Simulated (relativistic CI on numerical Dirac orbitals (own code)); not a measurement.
# Forbidden lines of Hs⁷⁰⁺

Method of calculation: Dirac-Coulomb-Breit CI, orbitals from a KLI potential per configuration, QED by a radiative potential, unscaled Slater integrals (own radial code, finite nucleus).

Configurations in the expansion (outside the closed core [Ar] 3d10): 4s²4p⁶4d², 4s²4p⁶4d4f, 4s²4p⁵4d³, 4s²4p⁵4d²4f, 4s4p⁶4d³, 4s4p⁶4d²4f, 4s²4p⁶4f5s, 4s²4p⁶4d5s, 4s²4p⁶4d5p, 4s²4p⁶4f², 4s²4p⁵4f³, 4s4p⁶4f³, 4s²4p⁶4f5p, 4s²4p⁵4f²5p, 4s4p⁶4f²5p. Double excitations out of closed p, d and f shells are left out; levels of such configurations are missing from the list, as are those of other unlisted configurations, and high levels can miss mixing partners.

```
λ vac (nm)                  Lower                  Upper  Type   A (s⁻¹)  log gf
    2.6267    4s²4p⁵4d³ ³H°6 [21]  4s²4p⁵4d²4f ³L8 [163]    M2  2.90e+04   -7.29
    2.8658      4s²4p⁶4d² ¹G4 [6]    4s²4p⁵4d³ ³H°6 [57]    M2  2.18e+05   -6.46
    4.1608      4s²4p⁶4d² ³F3 [3]    4s²4p⁵4d³ ³H°6 [21]    E3  5.57e+01   -9.73
    4.3012      4s²4p⁶4d² ¹G4 [6]    4s²4p⁵4d³ ³H°6 [21]    M2  3.14e+01   -9.95
    4.3012      4s²4p⁶4d² ¹G4 [6]    4s²4p⁵4d³ ³H°6 [21]    E3  5.98e+01   -9.67
    8.2344      4s²4p⁶4d² ³P1 [5]      4s²4p⁶4d² ¹S0 [9]    M1  3.39e+07   -4.46
    8.5593    4s²4p⁵4d³ ³G°5 [19]    4s²4p⁵4d³ ³H°6 [57]    M1  2.45e+06   -4.46
    8.5874    4s²4p⁵4d³ ³H°6 [21]    4s²4p⁵4d³ ³H°6 [57]    M1  8.53e+05   -4.91
    8.6172      4s²4p⁶4d² ³F3 [3]      4s²4p⁶4d² ¹D2 [8]    M1  3.66e+06   -4.69
    8.7139      4s²4p⁶4d² ³F2 [1]      4s²4p⁶4d² ¹G4 [6]    E2  2.94e+04   -6.52
    8.7167      4s²4p⁶4d² ³F2 [1]      4s²4p⁶4d² ³P1 [5]    M1  1.40e+06   -5.32
    8.8409  4s²4p⁵4d²4f ³K6 [107]  4s²4p⁵4d²4f ³L8 [163]    E2  2.67e+04   -6.27
    8.8960      4s²4p⁶4d² ³F2 [1]      4s²4p⁶4d² ³P2 [4]    M1  9.76e+06   -4.24
    8.9829      4s²4p⁶4d² ³F3 [3]      4s²4p⁶4d² ³F4 [7]    M1  2.10e+07   -3.64
    9.0096    4s²4p⁵4d³ ⁵G°5 [45]    4s²4p⁵4d³ ³H°6 [90]    M1  1.53e+07   -3.61
    9.0457      4s²4p⁶4d² ³P2 [4]      4s²4p⁶4d² ¹D2 [8]    M1  1.69e+07   -3.98
    9.1933    4s²4p⁵4d³ ³H°6 [21]    4s²4p⁵4d³ ³I°7 [49]    M1  7.79e+06   -3.83
    9.2362    4s²4p⁵4d³ ⁵G°6 [47]    4s²4p⁵4d³ ³H°6 [90]    M1  1.56e+07   -3.59
    9.2390      4s²4p⁶4d² ³P1 [5]      4s²4p⁶4d² ¹D2 [8]    M1  7.65e+06   -4.31
    9.3535      4s²4p⁶4d² ³F2 [1]      4s²4p⁶4d² ³F3 [3]    M1  2.15e+07   -3.71
    9.4320    4s²4p⁵4d³ ¹H°5 [28]    4s²4p⁵4d³ ³H°6 [57]    M1  4.94e+06   -4.07
    9.5166    4s²4p⁵4d³ ³G°5 [19]    4s²4p⁵4d³ ⁵G°6 [47]    M1  4.18e+06   -4.13
    9.5514    4s²4p⁵4d³ ³H°6 [21]    4s²4p⁵4d³ ⁵G°6 [47]    M1  1.33e+07   -3.63
    9.5977    4s²4p⁵4d³ ³I°7 [49]    4s²4p⁵4d³ ³H°6 [90]    M1  1.68e+06   -4.52
    9.6640      4s²4p⁶4d² ¹G4 [6]      4s²4p⁶4d² ³F4 [7]    M1  6.55e+06   -4.08
    9.6715    4s²4p⁵4d³ ³G°5 [52]    4s²4p⁵4d³ ³H°6 [90]    M1  5.75e+06   -3.98
    9.8373      4s²4p⁶4d² ³P0 [2]      4s²4p⁶4d² ³P1 [5]    M1  1.19e+07   -4.29
    10.002   4s²4p⁶4d4f ³H°5 [42]   4s²4p⁶4d4f ³H°6 [84]    M1  1.26e+07   -3.61
    10.608    4s²4p⁵4d³ ¹H°5 [28]    4s²4p⁵4d³ ⁵G°6 [47]    M1  3.59e+06   -4.10
    14.211  4s²4p⁵4d²4f ³I7 [127]  4s²4p⁵4d²4f ³L8 [163]    M1  3.36e+04   -5.76
    16.283    4s²4p⁵4d³ ³G°5 [59]   4s²4p⁶4d4f ³H°6 [84]    M1  4.13e+05   -4.67
    20.286    4s²4p⁵4d³ ¹H°5 [66]   4s²4p⁶4d4f ³H°6 [84]    M1  3.48e+05   -4.55
    76.517      4s²4p⁶4d² ³F2 [1]      4s²4p⁶4d² ³P0 [2]    E2  1.30e+01   -8.94
    127.45      4s²4p⁶4d² ³F3 [3]      4s²4p⁶4d² ¹G4 [6]    M1  2.28e+03   -5.30
    129.15  4s²4p⁵4d²4f ³K7 [155]  4s²4p⁵4d²4f ³L8 [163]    M1  4.84e+03   -4.69
```

Terms are leading LS components. Brackets give the number of a level in order of energy, since labels repeat. The list gives strong lines, with weight on those to low levels, among the lowest 200 of 1718 levels, so that lines to higher ones, which can be the strongest, are missing. Levels whose partners in the same complex of configurations lie outside the list can be far off, and so can their lines. Rates are taken at the computed energies, electric ones in the length gauge.

At this charge energies of transitions that change n are usually good to better than 1 %, and those within a shell (Δn = 0) to a few per cent.

LS names give the leading component of a level, which can be under half, so a name can repeat, a term be missing and a line seem to break the LS rules.

The calculation behind this needed 2.2 s of wall time on one thread of Arm Neoverse N1. The host was shared with other jobs, which can slow a run.
